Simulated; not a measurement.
Energy profile

The step: C₃H₉Al ([CH3][Al]([CH3])[CH3]) + C₂H₄ (C=C) → C₅H₁₃Al ([CH3][CH2][CH2][Al]([CH3])[CH3]); bonds formed: Al1–C5, C2–C6; bonds broken: Al1–C2 (atoms numbered as in the saddle structure below).

Al1  (-0.484, 0.098, -0.187)
C2  (1.344, 0.792, 0.721)
C3  (-0.493, 0.813, -2.014)
C4  (-1.784, 0.558, 1.208)
C5  (0.049, -1.881, -0.144)
C6  (1.266, -1.276, 0.268)
H7  (2.397, 0.766, 0.452)
H8  (0.965, 1.750, 0.329)
H9  (1.231, 0.803, 1.804)
H10  (-1.357, 0.459, -2.585)
H11  (-0.534, 1.907, -2.016)
H12  (0.403, 0.522, -2.572)
H13  (-1.799, 1.637, 1.394)
H14  (-1.557, 0.066, 2.158)
H15  (-2.799, 0.264, 0.923)
H16  (-0.529, -2.417, 0.600)
H17  (0.002, -2.269, -1.156)
H18  (2.057, -1.179, -0.464)
H19  (1.623, -1.415, 1.281)
(Å)

Electronic energies by CCSD(T) at an estimated basis limit (MP2 extrapolated from triple and quadruple zeta, plus CCSD(T) − MP2 in triple zeta), on PBE0-D4/def2-TZVP structures; C5H13Al, closed shell; no counterpoise correction. Basis: def2-TZVPP and def2-QZVPP; cores frozen in the correlated methods. Extrapolation: Hartree–Fock as exp(−7.88 √X), correlation as X^−2.97.

(1) Give the profile in kJ/mol, counted from the separated reactants. (To be estimated.)

T1 diagnostic: at most 0.013.

Results:

(1) The calculation gives:
| point | kJ/mol |
| --- | --- |
| separated: C3H9Al (linked as [CH3][Al]([CH3])[CH3]; Al1, C2, C3, C4, H7, H8, H9, H10, H11, H12, H13, H14, H15; singlet) + C2H4 (linked as [CH2][CH2]; C5, C6, H16, H17, H18, H19; singlet) | 0.0 |
| start structure | -36.2 |
| saddle | 72.3 |
| end structure | -92.4 |

For scale, one of the runs: CCSD(T)/def2-TZVPP, 379 basis functions, launched by `dft run in.yaml --threads 4 --pin off --events-out ev --progress --plain --max-ram 46080MiB --backend cuda --devices 0, --max-vram 37GiB`. Hardware: 4 CPU threads of an AMD EPYC 7R13 and a share of one NVIDIA H100, shared host. Wall time 8.5 s; peak host memory 0.9 GiB.
